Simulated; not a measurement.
C7H14O can be A, `C[C@H]1CC[C@H](O)CC1`, or B, `CCCCC(=O)CC`.

Calculated with an electronic-structure code (gas phase, PBE0-D4/def2-TZVP geometries, no zero-point term in ΔE). CBS: MP2 limit from def2 TZ/QZ plus the TZ coupled-cluster correction, frozen cores. DFT in def2-TZVPP. B3LYP here is the variant with VWN-RPA as its local correlation; programs differ in this. One conformer a species, not always the lowest.

**Question.** Which is lower in electronic energy at CCSD(T)/CBS, and by how much? (An estimate is asked.)

**Answer.** Computed: A, by 8.4 kcal/mol.

**Question.** Give E(B) − E(A) in kcal/mol with PBE-D4, CCSD(T)/def2-SVP, B3LYP-D4, PBE0-D4, r2SCAN-D4, BLYP-D4, B2PLYP. (Estimate.)

**Answer.** Computed: PBE-D4 5.6, CCSD(T)/def2-SVP 5.8, B3LYP-D4 3.3, PBE0-D4 9.1, r2SCAN-D4 6.3, BLYP-D4 0.1, B2PLYP 3.7. None reverses the order clearly.

Largest T1 diagnostic: 0.011.

The D4 term adds +2.4 kcal/mol with B3LYP and +1.2 kcal/mol with PBE0; it sums over pairs of atoms, weighted by their polarisabilities, and B3LYP, whose exchange is more repulsive, gets the larger term. In def2-TZVPP, CCSD(T) changes the Hartree–Fock value by +6.9 kcal/mol (the triples alone add −0.1 kcal/mol) and MP2 changes it by +8.8 kcal/mol.

Wall times of runs on species here (22 atoms): PBE0-D4/def2-TZVPP single point (2 runs), 2.1 to 2.8 s each; CCSD(T)/def2-TZVPP single point (2 runs), 25 to 36 s each. They ran on one NVIDIA H100 GPU, with 2 threads of AMD EPYC 7R13. The hosts and some GPUs were shared with other jobs. The program was a development build.
